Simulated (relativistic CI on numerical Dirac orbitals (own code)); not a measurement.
What each ingredient does to the levels of Np XXXV

Base calculation: Dirac-Coulomb-Breit CI, orbitals from a KLI potential per configuration, model QED (radiative potential, 1s self-energy scaled to tabulated hydrogen-like ionisation energies), unscaled Slater integrals.

Configuration list (outside the closed core [Ar] 3d10): 4s²4p⁶4d¹⁰4f¹³, 4s²4p⁶4d¹⁰4f¹²5s, 4s²4p⁶4d⁹4f¹⁴, 4s²4p⁶4d¹⁰4f¹¹5s², 4s²4p⁶4d¹⁰4f¹²5p, 4s²4p⁶4d¹⁰4f¹¹5s5p, 4s²4p⁵4d¹⁰4f¹⁴, 4s²4p⁶4d¹⁰4f¹²5d, 4s²4p⁶4d¹⁰4f¹¹5p², 4s²4p⁶4d¹⁰4f¹¹5s5d, 4s²4p⁶4d⁹4f¹²5s², 4s4p⁶4d¹⁰4f¹⁴, 4s²4p⁶4d¹⁰4f¹²6s, 4s²4p⁶4d⁹4f¹³5p, 4s²4p⁶4d⁸4f¹⁴5s, 4s²4p⁶4d¹⁰4f¹²5g. Levels of other configurations are missing.

Variants: (1) only the first 3 configurations; (2) valence Slater integrals scaled by 0.9. Shifts of the energy above 4s²4p⁶4d¹⁰4f¹³ ²F°7/2, in cm⁻¹, for the lowest level and the first level of each name with at least 55 % of one term (blank where a level changes its place among those of its configuration and J or its character, or is not in the variant):

| Level | Base | Δ(1) | Δ(2) |
| --- | --- | --- | --- |
| 4s²4p⁶4d¹⁰4f¹³ ²F°7/2 | 0 | 0 | 0 |
| 4s²4p⁶4d¹⁰4f¹³ ²F°5/2 | 99245 | +6 | -80 |
| 4s²4p⁶4d¹⁰4f¹²5s ⁴H13/2 | 1477943 | +2613 | +4055 |
| 4s²4p⁶4d¹⁰4f¹²5s ²H11/2 | 1490821 | +2796 | +2820 |
| 4s²4p⁶4d¹⁰4f¹²5s ⁴F9/2 | 1493527 | +3769 | +2443 |
| 4s²4p⁶4d¹⁰4f¹²5s ⁴H9/2 | 1577911 | +3004 | +3950 |
| 4s²4p⁶4d¹⁰4f¹²5s ⁴H11/2 | 1578709 | +2375 | +3611 |
| 4s²4p⁶4d¹⁰4f¹²5s ⁴F7/2 | 1590519 | +3846 | +2836 |
| 4s²4p⁶4d¹⁰4f¹²5s ⁴F5/2 | 1599389 | +4044 | +1882 |
| 4s²4p⁶4d¹⁰4f¹²5s ²F7/2 | 1601582 | +3440 | +1638 |
| 4s²4p⁶4d¹⁰4f¹²5s ⁴P1/2 | 1612866 | +8840 | -7424 |
| 4s²4p⁶4d¹⁰4f¹²5s ⁴P5/2 | 1638033 | +5368 | -1658 |
| 4s²4p⁶4d¹⁰4f¹²5s ²I13/2 | 1653079 | +2862 | -4121 |
| 4s²4p⁶4d¹⁰4f¹²5s ²I11/2 | 1653651 | +3416 | -4037 |
| 4s²4p⁶4d¹⁰4f¹²5s ⁴P3/2 | 1665291 | +6572 | -4212 |
| 4s²4p⁶4d¹⁰4f¹²5s ²P1/2 | 1675212 | +6304 | -5465 |
| 4s²4p⁶4d¹⁰4f¹²5s ⁴H7/2 | 1682279 | +3382 | +3346 |
| 4s²4p⁶4d¹⁰4f¹²5s ²S1/2 | 1829795 | +11226 | -11463 |
| 4s²4p⁶4d¹⁰4f¹²5p ⁴G°11/2 | 2059423 |  | +4142 |
| 4s²4p⁶4d¹⁰4f¹²5p ²K°13/2 | 2231434 |  | -3764 |
| 4s²4p⁶4d¹⁰4f¹²5p ²H°11/2 | 2237102 |  | -4165 |
| 4s²4p⁶4d¹⁰4f¹²5p ⁴I°15/2 | 2725924 |  | +4000 |

At this charge energies of transitions that change n are usually good to better than 1 %, and those within a shell (Δn = 0) to a few per cent. Terms inside the open d or f shell come out too wide with unscaled integrals, by 10 to 20 % near the neutral atom and by less at high charge.

Ionisation energy from one configuration of each of the two ions, the ground ones as tabulated or assumed: base 1423.24 eV; valence Slater integrals scaled by 0.9 1423.61 eV. The NIST ASD value (theoretical) is 1360 ± 70 eV.

LS names give the leading component of a level, which can be under half, so a name can repeat, a term be missing and a line seem to break the LS rules.

Run times: 3 timed runs behind this took 0.26 to 3.1 s of wall time each, on one thread (processor not recorded).
